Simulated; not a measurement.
Bond length: PBE against B3LYP (VWN5) for 10 species with O–Si bonds (Å; each level at its own relaxed geometries; where no basis is named, def2-TZVP; DFT functionals carry a dispersion term only where D3 is named).

| species | quantity | PBE |
|---|---|---|
| CH8OSi2 (SMILES C[SiH2][SiH2]O), singlet | mean O–Si bond | 1.677 |
| H6O2Si2 (SMILES O[SiH2][SiH2]O), singlet | mean O–Si bond | 1.673 |
| F2H4OSi2 (SMILES O[Si@@H](F)[SiH2]F), singlet | mean O–Si bond | 1.653 |
| Cl2H4OSi2 (SMILES [SiH3]O[SiH](Cl)Cl), singlet | mean O–Si bond | 1.646 |
| Cl2H2O2Si2, Cl[Si@H]1O[Si@H](Cl)O1 (C2h), singlet | mean O–Si bond | 1.687 |
| C2H6OSi2 (SMILES C1=C[SiH2][SiH2]O1), singlet | mean O–Si bond | 1.718 |
| C2H8OSi (SMILES CO[SiH2]C), singlet | mean O–Si bond | 1.665 |
| [C3H11OSi]+ (SMILES C[Si](C)(C)[OH2+]), singlet | mean O–Si bond | 1.916 |
| H8O2Si3 (SMILES O[Si@@H]([SiH3])O[SiH3]), singlet | mean O–Si bond | 1.658 |
| C2H10OSi2 (SMILES C[C@@H]([SiH3])[SiH2]O), singlet | mean O–Si bond | 1.669 |

Problem. In which direction, and by how much, should these PBE values differ from B3LYP (VWN5)?

Solution. Over these rows PBE lies above B3LYP (VWN5) in 10 and below it in 0. Mean signed difference +0.014 Å (median +0.014), mean absolute 0.014 Å. Range: +0.009 (H6O2Si2 (SMILES O[SiH2][SiH2]O), singlet) to +0.018 (C2H6OSi2 (SMILES C1=C[SiH2][SiH2]O1), singlet); nearest: H6O2Si2 (SMILES O[SiH2][SiH2]O), singlet.

```json
[
 {"species": "CH8OSi2 (SMILES C[SiH2][SiH2]O), singlet", "quantity": "mean O–Si bond", "PBE": "1.677", "B3LYP (VWN5)": "1.664", "PBE − B3LYP (VWN5)": "+0.013"},
 {"species": "H6O2Si2 (SMILES O[SiH2][SiH2]O), singlet", "quantity": "mean O–Si bond", "PBE": "1.673", "B3LYP (VWN5)": "1.663", "PBE − B3LYP (VWN5)": "+0.009"},
 {"species": "F2H4OSi2 (SMILES O[Si@@H](F)[SiH2]F), singlet", "quantity": "mean O–Si bond", "PBE": "1.653", "B3LYP (VWN5)": "1.639", "PBE − B3LYP (VWN5)": "+0.013"},
 {"species": "Cl2H4OSi2 (SMILES [SiH3]O[SiH](Cl)Cl), singlet", "quantity": "mean O–Si bond", "PBE": "1.646", "B3LYP (VWN5)": "1.630", "PBE − B3LYP (VWN5)": "+0.016"},
 {"species": "Cl2H2O2Si2, Cl[Si@H]1O[Si@H](Cl)O1 (C2h), singlet", "quantity": "mean O–Si bond", "PBE": "1.687", "B3LYP (VWN5)": "1.673", "PBE − B3LYP (VWN5)": "+0.014"},
 {"species": "C2H6OSi2 (SMILES C1=C[SiH2][SiH2]O1), singlet", "quantity": "mean O–Si bond", "PBE": "1.718", "B3LYP (VWN5)": "1.700", "PBE − B3LYP (VWN5)": "+0.018"},
 {"species": "C2H8OSi (SMILES CO[SiH2]C), singlet", "quantity": "mean O–Si bond", "PBE": "1.665", "B3LYP (VWN5)": "1.651", "PBE − B3LYP (VWN5)": "+0.014"},
 {"species": "[C3H11OSi]+ (SMILES C[Si](C)(C)[OH2+]), singlet", "quantity": "mean O–Si bond", "PBE": "1.916", "B3LYP (VWN5)": "1.901", "PBE − B3LYP (VWN5)": "+0.015"},
 {"species": "H8O2Si3 (SMILES O[Si@@H]([SiH3])O[SiH3]), singlet", "quantity": "mean O–Si bond", "PBE": "1.658", "B3LYP (VWN5)": "1.643", "PBE − B3LYP (VWN5)": "+0.015"},
 {"species": "C2H10OSi2 (SMILES C[C@@H]([SiH3])[SiH2]O), singlet", "quantity": "mean O–Si bond", "PBE": "1.669", "B3LYP (VWN5)": "1.656", "PBE − B3LYP (VWN5)": "+0.013"}
]
```

B3LYP (VWN5) is itself an approximate functional, so these are differences between two approximations. How the rows were picked: each rests on the lowest structure that B3LYP (VWN5) found for a species, here main-group singlets alone whose bonds of this kind lie within 0.06 Å of each other, and only if it has the bonds drawn (isomer and cluster sets apart). 27 such values of this class stand on points that pass the checks (modes over 15 cm⁻¹, clear bonding, no singlet with degenerate open orbitals and, where defined, T1 under 0.022 for singlets or 0.03 for open shells and <S²> within 0.1 of the pure value); species with a large T1 in CCSD(T) are not taken. For 25 of them PBE reaches like points (same bonds, angles within 12°, torsions within 30°, angle sums at three-coordinate atoms within 8°) that pass too; the other 2 are left out, so the spread may be understated. These 10, one a species, are a random draw from those not tabulated elsewhere. Differences are taken before rounding.
